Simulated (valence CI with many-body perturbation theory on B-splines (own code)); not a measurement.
# Energy levels of Sg LXXXIV

Calculated by configuration interaction combined with many-body perturbation theory (CI+MBPT): five valence electrons over a frozen Dirac-Fock core [Ar], radial functions for each j: 7 s, 7 p, 8 d, 6 f, 4 g, 1 h, with the one-electron correlation potential Σ1, the two-electron term Σ2, the three-electron term Σ3, Breit, model QED; selected CI, second order for the rest (own B-spline code, finite nucleus).

No measured spectrum was set against this ion. As an estimate, large intervals hold to a few tenths of a per cent, small ones and those within an open d or f shell to about a per cent. The list stops below the first excitations out of the core. Only levels of the ground parity were solved; by the run's estimate the other parity begins above the list, which can be wrong where configurations are misplaced.

Levels 1 to 8 of 8, with energies above the lowest level, (3d3/2^4 3d5/2) J=5/2. "Leading %" is the weight of the configuration and term that name the level; weights of strongly mixed levels are sums over their largest components and can fall short. In the jj column 3d3/2^4 stands for four electrons in 3d with j = 3/2.

```tsv
No.	Configuration	Term	J	E (× 10³ cm⁻¹)	Leading %	g	Leading jj	Second component
1	3d5	2D	5/2	0.00	29	1.194	3d3/2^4 3d5/2 (100 %)	21 % 3d5 2F
2	3d5	6S	5/2	2951.4	27	1.288	3d3/2^3 3d5/2^2 (100 %)	26 % 3d5 4P
3	3d5	2H	11/2	3065.1	48	1.069	3d3/2^3 3d5/2^2 (100 %)	26 % 3d5 4G
4	3d5	4G	7/2	3075.3	28	1.147	3d3/2^3 3d5/2^2 (100 %)	28 % 3d5 2F
5	3d5	4D	3/2	3119.1	36	1.076	3d3/2^3 3d5/2^2 (100 %)	24 % 3d5 4P
6	3d5	2G	9/2	3160.8	39	1.108	3d3/2^3 3d5/2^2 (100 %)	23 % 3d5 4F
7	3d5	2D	5/2	3226.8	44	1.103	3d3/2^3 3d5/2^2 (100 %)	22 % 3d5 2F
8	3d5	2G	7/2	3275.2	38	1.040	3d3/2^3 3d5/2^2 (100 %)	38 % 3d5 2F
```

The ionisation energy to 3d4 3P_0 of the next ion comes out as 11709 eV (NIST: 11710 ± 190 eV (theoretical)). All 8 levels together are meant to be complete up to 3307.0 × 10³ cm⁻¹.

Cost: the calculation behind this took 75 s on one thread of Arm Neoverse V1. The host was shared, so the time is rough.
